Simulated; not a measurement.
Consider the ligand exchange at the Al–N bond: `B[NH][Al]([F])[SH]` + NH₃ → `[NH2][Al]([F])[SH]` + `BN`.

Isolated molecules relaxed with PBE0-D4/def2-TZVP; ΔE leaves out vibrations. CBS: MP2 limit from def2 TZ/QZ plus the TZ coupled-cluster correction, frozen cores. This one scheme is used for every species. Functionals use def2-TZVPP. Each species was taken in one conformer, which may not be the lowest. Close contacts that the SMILES don't draw, and that count in the energies: H···Al 2.02 Å in `B[NH][Al]([F])[SH]`.

`B[NH][Al]([F])[SH]`:

Cartesian coordinates in Å:
```
B 0.049 1.017 -0.966
N -0.599 -0.198 -0.906
Al 0.490 -0.801 0.392
F 1.863 -1.625 0.009
S -0.068 -0.839 2.491
H -0.141 1.969 -1.656
H 0.979 1.086 -0.134
H -1.373 -0.457 -1.492
H -1.200 -0.151 2.261
```

NH₃:

Z-matrix (Å, degrees):
```
N
H 1 1.013
H 1 1.013 2 107.1
H 1 1.013 2 107.1 3 -114.5
```

`[NH2][Al]([F])[SH]`:

Z-matrix (Å, degrees):
```
N
Al 1 1.752
H 1 1.007 2 124.5
H 1 1.006 2 124.8 3 -180.0
F 2 1.648 1 119.4 3 -0.1
S 2 2.172 1 121.8 3 179.9
H 6 1.345 2 91.8 1 179.9
```

`BN`:

```xyz
6

B    -0.333    0.399   -0.442
N     0.343   -0.411    0.455
H    -1.527    0.335   -0.497
H     0.294    1.143   -1.139
H     1.344   -0.408    0.554
H    -0.120   -1.058    1.070
```

| level | ΔE (kcal/mol) | difference from CCSD(T)/CBS |
| --- | --- | --- |
| r2SCAN-D4 | -4.6 | 0.2 |
| B97M-V | -5.0 | -0.2 |
| ωB97M-V | -5.5 | -0.7 |
| BLYP | -8.5 | -3.7 |
| PBE0 | -5.4 | -0.6 |
| CAM-B3LYP | -8.1 | -3.3 |
| HF/def2-SVP | -9.2 | -4.4 |
| CCSD(T)/def2-SVP | -4.2 | 0.6 |
| MP2/def2-TZVPP | -5.2 | -0.4 |
| MP2/CBS(def2) | -5.0 | -0.2 |
| CCSD(T)/CBS | -4.8 | 0 |

**Question.** What do rigid-rotor, harmonic-oscillator terms from PBE0-D4/def2-TZVP frequencies (298.15 K, 1 bar) make of the CCSD(T)/CBS value? (Estimate.)

**Answer.** Computed: ΔZPE = +0.5 kcal/mol, ΔH = -4.5 kcal/mol, ΔS = 16 J/(mol·K), ΔG = -5.7 kcal/mol.

Largest T1 diagnostic among the species: 0.013.

In def2-TZVPP, CCSD(T) changes the Hartree–Fock value by +4.7 kcal/mol (the triples alone add +0.8 kcal/mol) and MP2 changes it by +4.5 kcal/mol. The D4 term adds +1.1 kcal/mol with B3LYP and +0.7 kcal/mol with PBE0; it sums over pairs of atoms, weighted by their polarisabilities, and B3LYP, whose exchange is more repulsive, gets the larger term.

B3LYP here is the variant with VWN-RPA as its local correlation; programs differ in this.

CCSD(T)/CBS has its own doubt, a few kJ/mol and more with outer-core shells, so smaller differences from it don't rank the levels.

Wall-clock times of runs on species here (4 to 9 atoms): CCSD(T)/def2-SVP single point (4 runs), 0.35 to 4.2 s each; PBE0-D4/def2-TZVPP single point (4 runs), 0.46 to 3.9 s each; B97M-V/def2-TZVPP single point (4 runs), 1.2 to 8.5 s each; wB97M-V/def2-TZVPP single point (4 runs), 1.9 to 12 s each; CCSD(T)/def2-TZVPP single point (4 runs), 1.6 to 83 s each; PBE0-D4/def2-TZVP vibrational analysis (4 runs), 7.5 s to 2.2 min each. They ran on 2 to 4 threads of AMD EPYC 7R13 or Intel Xeon Platinum 8488C (where recorded). Some hosts were shared with other jobs. The program was a development build.
